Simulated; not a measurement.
Reactions of C3H6BCl (`BC=CCCl`).

Computed with an electronic-structure code on PBE0-D4/def2-TZVP structures; ΔE is electronic, products minus reactants. CBS: MP2 limit from def2 TZ/QZ plus the TZ coupled-cluster correction, frozen cores. This one scheme is used for every species. Double bonds are as drawn, so ΔE can hold a change between cis and trans. Functionals use def2-TZVPP. B3LYP here is the variant with VWN-RPA as its local correlation; programs differ in this. For Br, Se outer-core shells are correlated without core-valence functions, which leaves a few kJ/mol of doubt a bond. Scalar relativity is left out up to krypton. Each species was taken in one conformer, which may not be the lowest.

```json
{"reaction": "`B/C=C/CCl` + H–F → `B/C=C/CF` + HCl", "PBE0-D4 (kJ/mol)": "18", "B3LYP-D4 (kJ/mol)": "14", "CCSD(T)/CBS(def2) (kJ/mol)": "26"}
{"reaction": "`B/C=C/CCl` + `CC[SeH]` → `BC(C)[SeH]` + `C=CCCl`", "PBE0-D4 (kJ/mol)": "30", "B3LYP-D4 (kJ/mol)": "31", "CCSD(T)/CBS(def2) (kJ/mol)": "27"}
{"reaction": "`B/C=C/CCl` → `B/C(C)=C/Cl`", "PBE0-D4 (kJ/mol)": "-20", "B3LYP-D4 (kJ/mol)": "-16", "CCSD(T)/CBS(def2) (kJ/mol)": "-14"}
{"reaction": "`B/C=C/CCl` + `[SiH3]Br` → `ClC[SiH2]Br` + `BC=C`", "PBE0-D4 (kJ/mol)": "-14", "B3LYP-D4 (kJ/mol)": "-15", "CCSD(T)/CBS(def2) (kJ/mol)": "-18"}
{"reaction": "`B/C=C/CCl` + `CCCCl` → `CCC(Cl)CCl` + `BC=C`", "PBE0-D4 (kJ/mol)": "5", "B3LYP-D4 (kJ/mol)": "5", "CCSD(T)/CBS(def2) (kJ/mol)": "-1"}
{"reaction": "`B/C=C/CCl` + `CN[SiH3]` → `BN(C)[SiH3]` + `C=CCCl`", "PBE0-D4 (kJ/mol)": "-117", "B3LYP-D4 (kJ/mol)": "-119", "CCSD(T)/CBS(def2) (kJ/mol)": "-122"}
{"reaction": "`B/C=C/CCl` + `C[SiH2]O[SiH3]` → `BO[SiH2]C` + `[SiH3]/C=C\\CCl`", "PBE0-D4 (kJ/mol)": "-8", "B3LYP-D4 (kJ/mol)": "-4", "CCSD(T)/CBS(def2) (kJ/mol)": "-3"}
{"reaction": "`B/C=C/CCl` + H₂ → `C=CCCl` + BH₃", "PBE0-D4 (kJ/mol)": "19", "B3LYP-D4 (kJ/mol)": "16", "CCSD(T)/CBS(def2) (kJ/mol)": "14"}
{"reaction": "`B/C=C/CCl` → `C=CB(C)Cl`", "PBE0-D4 (kJ/mol)": "-202", "B3LYP-D4 (kJ/mol)": "-197", "CCSD(T)/CBS(def2) (kJ/mol)": "-200"}
{"reaction": "`B/C=C/CCl` + `[CH3][Al]([CH3])[NH2]` → `B[NH][Al]([CH3])[CH3]` + `C=CCCl`", "PBE0-D4 (kJ/mol)": "-104", "B3LYP-D4 (kJ/mol)": "-105", "CCSD(T)/CBS(def2) (kJ/mol)": "-105"}
```

Largest T1 diagnostic: 0.012, for `BN(C)[SiH3]`.

Wall times of runs on species here (2 to 14 atoms): PBE0-D4/def2-TZVPP single point (23 runs), 0.05 to 19 s each on 2 to 4 threads, plus one NVIDIA H100 GPU for one of the runs; B3LYP-D4/def2-TZVPP single point (23 runs), 0.1 to 23 s each on 2 to 4 threads, plus one NVIDIA H100 GPU for one of the runs; CCSD(T)/def2-TZVPP single point (23 runs), 0.1 s to 11 min each on 2 to 4 threads, plus one NVIDIA H100 GPU for 2 of the runs; PBE0-D4/def2-TZVP vibrational analysis (17 runs), 0.15 s to 6.1 min each on 2 to 4 threads. They ran on various AMD EPYC, Arm Neoverse and Intel Xeon processors (where recorded). Some hosts and some GPUs were shared, and the program was a development build.
